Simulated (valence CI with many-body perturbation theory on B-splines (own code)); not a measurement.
# Rg⁹⁶⁺: calculated level list

Calculated by relativistic CI+MBPT: five valence electrons over a frozen Dirac-Fock core [Ne], a basis of 9 s, 9 p, 8 d, 6 f, 3 g, 1 h functions for each j, with the one-electron correlation potential Σ1 (screened to all orders), the two-electron term Σ2, the three-electron term Σ3, Breit, model QED; selected single and double excitations, second order for the rest (own B-spline code, finite nucleus).

No measured spectrum was set against this ion. As an estimate, large intervals hold to a few tenths of a per cent, small ones and those within an open d or f shell to about a per cent. Among the levels kept, up to 620 cm⁻¹ of a level comes from second order outside the variational space, and about a tenth of that is noise between levels of different J, which matters for small intervals. The start configuration was taken from a lighter ion of the sequence.

Levels 1 to 45 of 53, with energies above the lowest level, (3s^2 3p1/2^2 3p3/2) J=3/2. "Leading %" is the weight of the configuration and term that name the level; weights of strongly mixed levels are sums over their largest components and can fall short. In the jj column 3d3/2^4 stands for four electrons in 3d with j = 3/2. Lifetimes count E1, E2, E3, M1 and M2 decay at the calculated energies, and are blank where another channel may lead or the interval is too uncertain; long ones can be off by a factor of two.

| No. | Configuration | Term | J | E (eV) | Leading % | Second component | Lifetime | Leading jj |
| --- | --- | --- | --- | --- | --- | --- | --- | --- |
| 1 | 3s²3p³ | ²P° | 3/2 | 0.0 | 50 | 28 % 3s²3p³ ²D° |  | 3s^2 3p1/2^2 3p3/2 (100 %) |
| 2 | 3s²3p²3d | ²D | 3/2 | 391.3 | 44 | 32 % 3s²3p²3d ⁴F | 30.2 ps | 3s^2 3p1/2^2 3d3/2 (100 %) |
| 3 | 3s²3p²3d | ²D | 5/2 | 937.3 | 37 | 18 % 3s²3p²3d ⁴D | 325 fs | 3s^2 3p1/2^2 3d5/2 (100 %) |
| 4 | 3s²3p³ | ⁴S° | 3/2 | 2809.4 | 55 | 44 % 3s²3p³ ²D° | 5.47 ps | 3s^2 3p1/2 3p3/2^2 (100 %) |
| 5 | 3s²3p³ | ²D° | 5/2 | 2825.4 | 100 |  | 8.20 ps | 3s^2 3p1/2 3p3/2^2 (100 %) |
| 6 | 3s²3p³ | ²P° | 1/2 | 2853.1 | 100 |  | 8.51 ps | 3s^2 3p1/2 3p3/2^2 (100 %) |
| 7 | 3s3p⁴ | ⁴P | 5/2 | 3146.5 | 62 | 30 % 3s3p⁴ ²D | 62.3 fs | 3s 3p1/2^2 3p3/2^2 (92 %) |
| 8 | 3s²3p²3d | ⁴F | 3/2 | 3179.2 | 23 | 20 % 3s3p⁴ ²P | 67.3 fs | 3s^2 3p1/2 3p3/2 3d3/2 (62 %) |
| 9 | 3s²3p²3d | ⁴F | 5/2 | 3191.0 | 47 | 41 % 3s²3p²3d ²F | 6.03 ps | 3s^2 3p1/2 3p3/2 3d3/2 (97 %) |
| 10 | 3s²3p²3d | ⁴D | 1/2 | 3192.8 | 34 | 30 % 3s3p⁴ ²S | 59.8 fs | 3s^2 3p1/2 3p3/2 3d3/2 (54 %) |
| 11 | 3s²3p²3d | ⁴D | 1/2 | 3201.9 | 45 | 21 % 3s3p⁴ ²S | 194 fs | 3s^2 3p1/2 3p3/2 3d3/2 (68 %) |
| 12 | 3s²3p²3d | ⁴D | 3/2 | 3203.6 | 23 | 22 % 3s²3p²3d ²D | 54.2 fs | 3s^2 3p1/2 3p3/2 3d3/2 (75 %) |
| 13 | 3s²3p²3d | ²G | 7/2 | 3208.6 | 58 | 25 % 3s²3p²3d ²F | 41.4 ps | 3s^2 3p1/2 3p3/2 3d3/2 (100 %) |
| 14 | 3s²3p²3d | ²D | 5/2 | 3269.1 | 37 | 24 % 3s²3p²3d ²F | 5.96 fs | 3s^2 3p1/2 3p3/2 3d3/2 (95 %) |
| 15 | 3s²3p²3d | ²P | 1/2 | 3295.5 | 31 | 25 % 3s²3p²3d ⁴P | 3.97 fs | 3s^2 3p1/2 3p3/2 3d3/2 (78 %) |
| 16 | 3s²3p²3d | ²D | 3/2 | 3303.7 | 23 | 21 % 3s3p⁴ ²P | 2.64 fs | 3s^2 3p1/2 3p3/2 3d3/2 (62 %) |
| 17 | 3s3p³3d | ⁴D° | 5/2 | 3531.9 | 28 | 15 % 3s3p³3d ⁶D° | 1.52 ps | 3s 3p1/2^2 3p3/2 3d3/2 (97 %) |
| 18 | 3s3p³3d | ⁴D° | 3/2 | 3534.3 | 29 | 17 % 3s3p³3d ⁶D° | 283 fs | 3s 3p1/2^2 3p3/2 3d3/2 (97 %) |
| 19 | 3s3p³3d | ⁴P° | 1/2 | 3540.6 | 47 | 23 % 3s3p³3d ⁶D° | 1.48 ps | 3s 3p1/2^2 3p3/2 3d3/2 (99 %) |
| 20 | 3s3p³3d | ²F° | 7/2 | 3551.2 | 28 | 21 % 3s3p³3d ⁴F° | 2.66 ps | 3s 3p1/2^2 3p3/2 3d3/2 (99 %) |
| 21 | 3s3p³3d | ²D° | 3/2 | 3575.3 | 20 | 11 % 3s3p³3d ⁴D° | 50.8 fs | 3s 3p1/2^2 3p3/2 3d3/2 (80 %) |
| 22 | 3s²3p3d² | ⁴G° | 5/2 | 3576.6 | 31 | 24 % 3s²3p3d² ²F° | 93.7 fs | 3s^2 3p1/2 3d3/2^2 (62 %) |
| 23 | 3s3p³3d | ⁴D° | 1/2 | 3597.2 | 36 | 25 % 3s3p³3d ²P° | 20.3 fs | 3s 3p1/2^2 3p3/2 3d3/2 (78 %) |
| 24 | 3s3p³3d | ²F° | 5/2 | 3623.7 | 19 | 18 % 3s²3p3d² ⁴G° | 5.22 fs | 3s 3p1/2^2 3p3/2 3d3/2 (65 %) |
| 25 | 3s²3p3d² | ²P° | 1/2 | 3691.4 | 40 | 28 % 3s²3p3d² ⁴D° | 4.15 fs | 3s^2 3p1/2 3d3/2^2 (78 %) |
| 26 | 3s²3p3d² | ²D° | 3/2 | 3703.3 | 33 | 24 % 3s²3p3d² ⁴F° | 2.68 fs | 3s^2 3p1/2 3d3/2^2 (77 %) |
| 27 | 3s²3p²3d | ⁴D | 7/2 | 3714.7 | 49 | 36 % 3s²3p²3d ⁴F | 8.83 ps | 3s^2 3p1/2 3p3/2 3d5/2 (100 %) |
| 28 | 3s²3p²3d | ²G | 9/2 | 3733.0 | 66 | 34 % 3s²3p²3d ⁴F | 65.1 ps | 3s^2 3p1/2 3p3/2 3d5/2 (100 %) |
| 29 | 3s²3p²3d | ²P | 3/2 | 3738.3 | 49 | 22 % 3s²3p²3d ⁴P | 392 fs | 3s^2 3p1/2 3p3/2 3d5/2 (100 %) |
| 30 | 3s²3p²3d | ²F | 5/2 | 3744.2 | 41 | 24 % 3s²3p²3d ²D | 447 fs | 3s^2 3p1/2 3p3/2 3d5/2 (100 %) |
| 31 | 3s²3p²3d | ⁴P | 5/2 | 3767.7 | 42 | 38 % 3s²3p²3d ²D | 168 fs | 3s^2 3p1/2 3p3/2 3d5/2 (99 %) |
| 32 | 3s²3p²3d | ²F | 7/2 | 3775.3 | 70 | 17 % 3s²3p²3d ⁴F | 193 fs | 3s^2 3p1/2 3p3/2 3d5/2 (100 %) |
| 33 | 3s²3p²3d | ²D | 3/2 | 3791.2 | 59 | 23 % 3s²3p²3d ²P | 273 fs | 3s^2 3p1/2 3p3/2 3d5/2 (100 %) |
| 34 | 3s²3p²3d | ²P | 1/2 | 3794.3 | 54 | 39 % 3s²3p²3d ²S | 223 fs | 3s^2 3p1/2 3p3/2 3d5/2 (99 %) |
| 35 | 3s3p²3d² | ⁴F | 3/2 | 3935.1 | 44 | 21 % 3s3p²3d² ⁶G | 4.51 ps | 3s 3p1/2^2 3d3/2^2 (100 %) |
| 36 | 3s3p²3d² | ⁴F | 5/2 | 3953.1 | 21 | 11 % 3s3p²3d² ²F | 2.47 ps | 3s 3p1/2^2 3d3/2^2 (100 %) |
| 37 | 3s3p²3d² | ⁴P | 1/2 | 3991.3 | 42 | 18 % 3s3p²3d² ²P | 3.55 ps | 3s 3p1/2^2 3d3/2^2 (99 %) |
| 38 | 3s3p³3d | ⁴F° | 9/2 | 4050.3 | 52 | 24 % 3s3p³3d ⁶D° | 8.84 ps | 3s 3p1/2^2 3p3/2 3d5/2 (99 %) |
| 39 | 3s3p³3d | ²D° | 5/2 | 4082.1 | 29 | 21 % 3s3p³3d ⁴D° | 70.6 fs | 3s 3p1/2^2 3p3/2 3d5/2 (97 %) |
| 40 | 3s3p³3d | ⁴D° | 7/2 | 4093.7 | 34 | 26 % 3s3p³3d ²F° | 195 fs | 3s 3p1/2^2 3p3/2 3d5/2 (94 %) |
| 41 | 3s3p³3d | ²D° | 3/2 | 4102.2 | 35 | 15 % 3s3p³3d ⁴D° | 89.9 fs | 3s 3p1/2^2 3p3/2 3d5/2 (93 %) |
| 42 | 3s3p³3d | ²F° | 7/2 | 4113.2 | 24 | 16 % 3s3p³3d ⁴D° | 24.0 fs | 3s 3p1/2^2 3p3/2 3d5/2 (77 %) |
| 43 | 3s²3p3d² | ⁴F° | 5/2 | 4128.1 | 25 | 15 % 3s²3p3d² ⁴D° | 187 fs | 3s^2 3p1/2 3d3/2 3d5/2 (74 %) |
| 44 | 3s²3p3d² | ⁴G° | 7/2 | 4130.2 | 45 | 15 % 3s²3p3d² ²G° | 136 fs | 3s^2 3p1/2 3d3/2 3d5/2 (91 %) |
| 45 | 3s3p³3d | ²P° | 1/2 | 4138.4 | 32 | 18 % 3s3p³3d ⁴D° | 264 fs | 3s 3p1/2^2 3p3/2 3d5/2 (81 %) |

The ionisation energy to 3s²3p² ³P0 of the next ion comes out as 15790 eV. All 53 levels together are meant to be complete up to 4306.4 eV.

The run behind this took 3.8 min of wall time on one thread of Intel Xeon Platinum 8259CL (Skylake/Cascade Lake). The host was shared, so the time is rough.
